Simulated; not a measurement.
A set of 12 reactions (redistribution), with CCSD(T)/CBS values in kJ/mol:

```csv
reaction,ΔE
`C=C[CH2][Al]([F])[Cl]` + `O[SiH](Cl)CF` → `C=C[CH2][Al]([F])[F]` + `O[SiH](Cl)CCl`,-67.5
`C[Si](O)(Cl)Br` + `[NH2][Ga]([SH])[SH]` → `C[Si](N)(O)Cl` + `[SH][Ga]([SH])[Br]`,-56.7
`C[Se][SnH3]` + `N#CS[SiH3]` → `[SiH3][S][SnH3]` + `C[Se]C#N`,-6.9
`[CH3][SnH]([AlH2])[SiH3]` + `B[SiH2]BO` → `OB[SiH2][AlH2]` + `[BH2][SnH]([CH3])[SiH3]`,26.9
`[CH3][Al]([F])[SiH2]F` + `C[B-]1(F)OC(C(F)(F)F)=CC(C(F)(F)F)=[O+]1` → `[CH3][Al-]1([F])[O]C(C(F)(F)F)=CC(C(F)(F)F)=[O+]1` + `CB(F)[SiH2]F`,-95.2
`[NH2][GeH2][S]CF` + `BC` → `[NH2][GeH3]` + `CBSCF`,-40.2
`[GeH3][O][GeH3]` + `C=C([SiH3])[SeH]` → `C=[C]([GeH3])[SeH]` + `[SiH3][O][GeH3]`,-59.2
`C[O][GeH]` + `COB(O)S` → `[SH][GeH]` + `COB(O)OC`,-84.1
`[F][Al]([SH])[Br]` + `C[B-]1(O)OC(C(F)(F)F)=CC(C(F)(F)F)=[O+]1` → `[CH3][Al]([SH])[Br]` + `O[B-]1(F)OC(C(F)(F)F)=CC(C(F)(F)F)=[O+]1`,27.8
`OC[SiH]1C[SiH2]1` + `[F][In]([F])[SeH]` → `[SeH][SiH]1C[SiH2]1` + `O[CH2][In]([F])[F]`,19.6
`CS[SiH2][AlH][NH2]` + `O[SiH2]S` → `CS[SiH2][SiH2]S` + `[NH2][AlH][OH]`,-40.6
`[CH3][Al]([CH3])[OH]` + `[CH3][Al-]1([Cl])[O]C=CC=[O+]1` → `[CH3][Al-]1([OH])[O]C=CC=[O+]1` + `[CH3][Al]([CH3])[Cl]`,7.1
```

Program: an electronic-structure code. Geometries: PBE0-D4/def2-TZVP. ΔE: electronic, gas phase. CCSD(T)/CBS adds triple-zeta CCSD(T) − MP2 to the extrapolated MP2 energy (def2 sets, frozen cores). This one scheme is used for every species. Functionals use def2-TZVPP. B3LYP here is the variant with VWN-RPA as its local correlation; programs differ in this. Elements past krypton have def2 core potentials. For Br, Ga, Ge, In, Se, Sn outer-core shells are correlated without core-valence functions, which leaves a few kJ/mol of doubt a bond. Scalar relativity is left out up to krypton. One conformer a species, not always the lowest. Close contacts that the SMILES don't draw, and that count in the energies: H···Si 1.64 Å in `OC[SiH]1C[SiH2]1`.

Question: Give the mean, mean absolute and largest difference (level minus CCSD(T)/CBS, kJ/mol) for: r2SCAN-D4, PBE0-D4, B3LYP-D4, ωB97M-V, B2PLYP, r2SCAN, PBE0, B3LYP, HF/def2-TZVPP, CCSD/def2-TZVPP, HF/def2-QZVPP, MP2/def2-QZVPP, HF/CBS(def2), MP2/CBS(def2). (Best estimate.)

Answer: the program gave:
| level | mean | mean absolute | largest |
| --- | --- | --- | --- |
| r2SCAN-D4 | -0.9 | 4.5 | -10.3 |
| PBE0-D4 | 0.5 | 4.8 | -12.4 |
| B3LYP-D4 | -0.4 | 3.9 | -8.8 |
| ωB97M-V | 1.2 | 3.7 | 13.1 |
| B2PLYP | -0.4 | 3.0 | -7.3 |
| r2SCAN | -1.0 | 4.8 | -11.3 |
| PBE0 | 0.3 | 6.2 | -14.8 |
| B3LYP | -0.7 | 5.7 | -11.4 |
| HF/def2-TZVPP | -2.5 | 11.0 | -23.6 |
| CCSD/def2-TZVPP | -0.5 | 2.9 | -6.9 |
| HF/def2-QZVPP | -2.6 | 10.6 | -25.8 |
| MP2/def2-QZVPP | -0.5 | 2.9 | -7.0 |
| HF/CBS(def2) | -2.6 | 10.5 | -26.2 |
| MP2/CBS(def2) | -0.5 | 3.6 | -8.7 |

The largest T1 diagnostic in the set is 0.017, for `[CH3][Al-]1([OH])[O]C=CC=[O+]1` (customary mark 0.02).

CCSD(T)/CBS is a level of theory with its own doubt, and the functionals carry their triple-zeta basis error, so these figures describe this set and don't rank the functionals.

Wall-clock times of runs on species here (4 to 21 atoms): PBE0-D4/def2-TZVPP single point (48 runs), 1.3 to 30 s each on 2 to 11 threads, plus one NVIDIA H100 GPU for 6 of the runs; r2SCAN-D4/def2-TZVPP single point (48 runs), 1.9 to 26 s each on 2 to 11 threads, plus one NVIDIA H100 GPU for 6 of the runs; wB97M-V/def2-TZVPP single point (48 runs), 3.8 to 44 s each on 2 to 11 threads, plus one NVIDIA H100 GPU for 6 of the runs; MP2/def2-QZVPP single point (42 runs), 4.8 to 88 s each on 2 to 11 threads, plus one NVIDIA H100 GPU for 9 of the runs; PBE0-D4/def2-TZVP relaxation (48 runs), 8.5 s to 6.1 min each on 2 to 11 threads, plus one NVIDIA H100 GPU for 10 of the runs; CCSD(T)/def2-TZVPP single point (48 runs), 3.9 s to 15 min each on 2 to 11 threads, plus one NVIDIA H100 GPU for 12 of the runs. They ran on various AMD EPYC, Arm Neoverse and Intel Xeon processors (where recorded). Some hosts and some GPUs were shared with other jobs. The program was a development build.
